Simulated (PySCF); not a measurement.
**Finite-field polarisability of V²⁺ (vanadium, charge +2)**

[Ar] 3d3, high-spin 4F determinant. Calculation: PySCF 2.14, in ANO-RCC-VTZP; scalar relativity by spin-free X2C-1e. Frozen: [Ar]. Energy changes in a uniform field (μhartree):

```tsv
axis	F (au)	HF	MP2	CCSD	CCSD(T)
x	0.0072	-100.647	-103.211	-104.522	-104.622
x	0.0144	-402.706	-412.973	-418.229	-418.633
y	0.0072	-100.647	-103.211	-104.522	-104.622
y	0.0144	-402.706	-412.973	-418.229	-418.633
z	0.0072	-100.647	-103.211	-104.522	-104.622
z	0.0144	-402.706	-412.973	-418.229	-418.633
```

(1) Derive α along x at CCSD(T) from the two fields.

(2) And the mean polarisability at each level?

The basis has no added diffuse functions, which lowers α.

Results:

(1) With ΔE = −αF²/2 − γF⁴/24, α = −(16 ΔE(F) − ΔE(2F))/(6F²) = 4.036 bohr³.

(2) HF 3.883, MP2 3.981, CCSD 4.032, CCSD(T) 4.036 bohr³.
